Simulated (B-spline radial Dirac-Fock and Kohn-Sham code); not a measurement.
K-line shifts caused by a second vacancy in Lr⁵⁺

System: Lr⁵⁺, [Rn] 5f12.

Calculated with a radial atomic solver, using Dirac-Fock energy differences between relaxed states, corrected for Breit and QED terms. Each two-hole energy is an average over J within one jj subconfiguration, not an observable level; in light atoms, where LS coupling holds, the j-resolved values are not observed lines, and for a K spectator the Kα1 hypersatellite is nearly forbidden. Correlation energy is missing from these numbers.

Lines without a spectator: Kα2 (K-L2) 123853.7 eV, Kα1 (K-L3) 130598.4 eV, Kβ3 (K-M2) 145474.1 eV, Kβ1 (K-M3) 147085.2 eV. Shifts in eV with one spectator hole (a dash: not computed, or left out as unreliable):

```
spectator hole      Kα2      Kα1      Kβ3      Kβ1
        K (1s)  +1739.2  +2029.7  +2304.6  +2375.4
    L2 (2p1/2)   +265.0   +408.3        –   +657.6
    L3 (2p3/2)   +117.8   +159.1   +348.4        –
    M2 (3p1/2)        –    +73.5   +114.9   +139.3
    M3 (3p3/2)   +21.45        –    +68.5    +74.9
    M4 (3d3/2)    +5.19    +4.48        –        –
    M5 (3d5/2)    -1.32    +5.67        –        –
```

Run: 91 s of CPU time on 1 thread of Intel(R) Xeon(R) Platinum 8259CL CPU @ 2.50GHz (shared host), peak memory 0.64 GiB.
